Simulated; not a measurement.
Values are calculated unless marked as measured or tabulated.
All-electron atom: the erbium ion Er5+ in [Kr] 4d10 4f10 5s2 5p5.

Level of theory: Dirac Kohn-Sham, PBE, spin-unpolarised, spherical densities, point nucleus; open shells are shared between the two j in proportion to 2j + 1 (a radial shooting solver on a logarithmic mesh with Libxc functionals).

Energy parts (Ry):
total: -26186.9822
kinetic: 28912.3310
electron-nucleus: -64471.7146
Hartree: 9925.8650
exchange-correlation: -553.4636

Orbitals (lengths in bohr, moments of r in powers of bohr; r(max) is where P^2 peaks; r(90%) holds 90 % of the orbital's charge):
| orbital | occ. | eigenvalue (Ry) | <r^2> | r(max) | r(90%) |
|---|---|---|---|---|---|
| 1s1/2 | 2 | -4217.453 | 0.0005677 | 0.01285 | 0.0369 |
| 2s1/2 | 2 | -712.5802 | 0.008775 | 0.07340 | 0.134 |
| 2p1/2 | 2 | -678.8952 | 0.006330 | 0.05512 | 0.118 |
| 2p3/2 | 4 | -611.5075 | 0.007549 | 0.06134 | 0.128 |
| 3s1/2 | 2 | -163.9044 | 0.05793 | 0.2074 | 0.330 |
| 3p1/2 | 2 | -149.1396 | 0.05362 | 0.1950 | 0.323 |
| 3p3/2 | 4 | -134.9878 | 0.06047 | 0.2080 | 0.342 |
| 3d3/2 | 4 | -109.7633 | 0.04764 | 0.1643 | 0.314 |
| 3d5/2 | 6 | -106.6717 | 0.04954 | 0.1679 | 0.319 |
| 4s1/2 | 2 | -36.64200 | 0.2904 | 0.4739 | 0.728 |
| 4p1/2 | 2 | -30.73695 | 0.3029 | 0.4761 | 0.750 |
| 4p3/2 | 4 | -27.53144 | 0.3400 | 0.5035 | 0.795 |
| 4d3/2 | 4 | -17.80888 | 0.3810 | 0.5058 | 0.860 |
| 4d5/2 | 6 | -17.22206 | 0.3953 | 0.5146 | 0.876 |
| 5s1/2 | 2 | -8.48035 | 1.582 | 1.086 | 1.70 |
| 5p1/2 | 1.66667 | -6.74193 | 1.893 | 1.166 | 1.87 |
| 5p3/2 | 3.33333 | -6.24315 | 2.126 | 1.238 | 1.98 |
| 4f5/2 | 4.28571 | -5.43796 | 0.6379 | 0.4983 | 1.19 |
| 4f7/2 | 5.71429 | -5.34640 | 0.6543 | 0.5031 | 1.21 |

The highest occupied level is 4f7/2 at -72.741 eV. The density falls to 0.001 e/bohr^3 at r = 2.86 bohr.

Cost: the calculation behind this took 0.16 s of wall time on one thread (processor not recorded).
